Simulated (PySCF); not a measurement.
Finite-field polarisability of Zr+ (zirconium, charge +1)

[Kr] 4d2 5s1, high-spin 4F determinant. Calculation: PySCF 2.14, in aug-cc-pVTZ-DK (9s8p6d3f2g, 102 functions); scalar relativity by spin-free X2C-1e. Frozen: [Kr]. Energy changes in a uniform field (μhartree):

```json
{"axis": "x", "F (au)": "0.0016", "HF": "-100.368", "MP2": "-94.896", "CCSD": "-95.101", "CCSD(T)": "-95.069"}
{"axis": "x", "F (au)": "0.0032", "HF": "-401.613", "MP2": "-379.826", "CCSD": "-380.714", "CCSD(T)": "-380.601"}
{"axis": "y", "F (au)": "0.0016", "HF": "-100.368", "MP2": "-94.896", "CCSD": "-95.101", "CCSD(T)": "-95.069"}
{"axis": "y", "F (au)": "0.0032", "HF": "-401.613", "MP2": "-379.826", "CCSD": "-380.714", "CCSD(T)": "-380.601"}
{"axis": "z", "F (au)": "0.0016", "HF": "-100.333", "MP2": "-94.859", "CCSD": "-95.056", "CCSD(T)": "-95.024"}
{"axis": "z", "F (au)": "0.0032", "HF": "-401.047", "MP2": "-379.231", "CCSD": "-380.004", "CCSD(T)": "-379.873"}
```

(1) Derive α along x at CCSD(T) from the two fields.

(2) And the mean polarisability at each level?

Results:

(1) With ΔE = −αF²/2 − γF⁴/24, α = −(16 ΔE(F) − ΔE(2F))/(6F²) = 74.25 bohr³.

(2) HF 78.40, MP2 74.12, CCSD 74.28, CCSD(T) 74.25 bohr³.
